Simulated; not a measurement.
Molecule: C5H9 (charge 0, doublet). It need not be the lowest isomer of its formula. SMILES: [CH2]/C=C\CC
Coordinates optimised at B3LYP-D3(BJ)/def2-TZVP:
```
C
H 1 1.0849
C 1 1.3860 2 117.65
C 3 1.3788 1 126.97 2 -178.29
H 4 1.0806 3 120.78 1 179.98
H 4 1.0813 5 116.99 3 179.93
H 3 1.0863 4 116.80 5 0.20
C 1 1.4922 2 116.37 3 -177.47
H 8 1.0911 1 110.72 2 -165.47
H 8 1.0953 9 106.44 1 -118.47
C 8 1.5371 9 109.38 10 -117.22
H 11 1.0910 8 110.65 9 -61.72
H 11 1.0918 12 107.79 8 121.55
H 11 1.0919 12 108.36 13 116.66
```
Charge 0, spin multiplicity 2.

Computed values are from the program. Valence correlation only, unless marked. UHF or UKS for open shells. No spin-orbit coupling. Non-relativistic. Basis-set limits of correlation are two-point, X^-3; Hartree-Fock from the larger set.

| Item | Value |
|---|---|
| atomisation energy De | 1353.5 kcal/mol at CCSD(T)/CBS(cc-pVTZ,cc-pVQZ) |
| total energy | -195.6039 Eh at CCSD(T)/CBS(cc-pVTZ,cc-pVQZ) |
| dipole moment | 0.41 D at CCSD(T)/aug-cc-pVDZ |
| T1 diagnostic | 0.023 at CCSD/cc-pVQZ |

The UHF reference is spin-contaminated (<S^2> 0.20 over the pure value in the largest basis).
